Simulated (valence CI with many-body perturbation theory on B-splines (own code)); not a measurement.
Values are calculated unless marked as measured or tabulated.
Pa⁷⁷⁺: what the settings do

Method: valence CI with perturbative core correlation (CI+MBPT): four valence electrons over a frozen Dirac-Fock core [Ne], radial functions for each j: 6 s, 6 p, 5 d, 3 f, 1 g, with the one-electron correlation potential Σ1, the two-electron term Σ2, the three-electron term Σ3, Breit, model QED; selected CI, second order for the rest, scaled by the run's own slope (own B-spline code, finite nucleus).

The last digits are not significant, and no measured levels were compared; by estimate large intervals hold to a few tenths of a per cent, small ones and those within an open d or f shell to about a per cent.

The reference run has the lowest level (3s^2 3p1/2^2) J=0 and an ionisation energy of 11098.6 eV. Its largest variational space holds 9992 state functions.

Levels are named by their leading jj configuration (3d3/2^4 stands for four electrons in 3d with j = 3/2), which in mixed levels can hold well under half, so a name can repeat and another be missing.

Changed runs:
A. highest l with Σ1, explicit Σ2 and valence Breit (higher l get mean screening factors) 3 → 1
B. cutoff of virtual states (hartree) 16562 → 43680; scale of Σ1 1 → 0; scale of Σ2 1 → 0; three-electron term on → off
C. selection threshold (hartree) 2e-08 → 1e-05; screening of Σ1 on → off
D. Davidson tolerance 2e-05 → 0.03 (bad on purpose)

Excitation energies of the reference run in cm⁻¹, and shifts in cm⁻¹:

```
                 Level  Reference       A      B        C     D
(3s^2 3p1/2 3p3/2) J=1    7855160    -105  -4836     +8.2     0
(3s^2 3p1/2 3p3/2) J=2    7947140     -26  -4418     +6.0     0
(3s 3p1/2^2 3p3/2) J=2    9793220   -1070  -1681      -11     0
(3s 3p1/2^2 3p3/2) J=1   10046100  -13341   +471     -3.8     0
(3s^2 3p1/2 3d3/2) J=2   10162800  -39519   +760      +13     0
(3s^2 3p1/2 3d3/2) J=1   10680800  -38270  +8081     +4.6     0
(3s^2 3p1/2 3d5/2) J=2   12079200  -53903  +1796      +37  +0.1
(3s^2 3p1/2 3d5/2) J=3   12102200  -42016   +950      +38     0
(3s 3p1/2^2 3d3/2) J=1   12149900  -49257  +4838     -1.2     0
(3s 3p1/2^2 3d3/2) J=2   12231500  -43445  +5367     -5.0     0
(3s 3p1/2^2 3d5/2) J=3   14018100  -44325  +5042      +21     0
(3s 3p1/2^2 3d5/2) J=2   14168500  -50355  +5784      +17  +0.1
Ionisation energy (eV)    11098.6  -0.075   -1.3  +0.0087     0
```

Cost: 5 timed runs behind this needed 8.2 to 13 s of wall time each (median 11 s), on one thread of Arm Neoverse V1. The hosts were shared, so the times are rough.
